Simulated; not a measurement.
The cluster Si₂N₄. Charge 0, multiplicity 1. Geometry r2SCAN-D4/def2-SVP, basis def2-TZVP.

| atom | x (Å) | y (Å) | z (Å) |
| --- | --- | --- | --- |
| Si1 | 1.611 | -0.775 | 0.564 |
| Si2 | 0.078 | 1.720 | -0.742 |
| N3 | 1.206 | 0.675 | -0.127 |
| N4 | -0.357 | -1.426 | 0.574 |
| N5 | -1.061 | -0.594 | 0.112 |
| N6 | -1.478 | 0.399 | -0.381 |

```tsv
run	HOMO (eV)	LUMO (eV)
A	-6.39	-3.50
B	-7.30	-2.54
C	-6.91	-2.91
D	-6.51	-3.12
E	-6.46	-3.27
F	-6.25	-3.32
```

HSE06 is defined as in plane-wave codes, on full-range PBE exchange. The structure comes from a short search, and lower isomers may exist.

Task: The runs used B97M-V, HSE06, LDA (SPW92), PBE, PBE0, r2SCAN. Estimate which is which.

Result: A LDA (SPW92) (0 % exact exchange); B PBE0 (25 % exact exchange); C HSE06 (range-separated); D B97M-V (0 % exact exchange); E r2SCAN (0 % exact exchange); F PBE (0 % exact exchange). Exact exchange lowers occupied and raises empty levels; among semilocal functionals meta-GGAs tend to open the gap a little, and such runs are hard to tell apart. The gap grows from 2.88 eV (LDA (SPW92)) to 4.76 eV (PBE0). The restricted singlet is unstable towards broken spin symmetry in Hartree–Fock (as tested in another run); at LDA (SPW92)/def2-TZVP, PBE0-D4/def2-TZVP, HSE06-D4/def2-TZVP, B97M-V/def2-TZVP and others this wasn't settled.

Cost: 6 timed runs behind this (inputs of 6 atoms) took 1.5 to 9.5 s of wall time each (median 3.8 s), on 2 threads of Arm Neoverse V2. Among them: PBE0-D4/def2-TZVP single point, 3.8 s; r2SCAN-D4/def2-TZVP single point, 6 s; B97M-V/def2-TZVP single point, 9.5 s. This isn't a like-for-like benchmark. The hosts were shared, so the times are rough. The program was a development build.
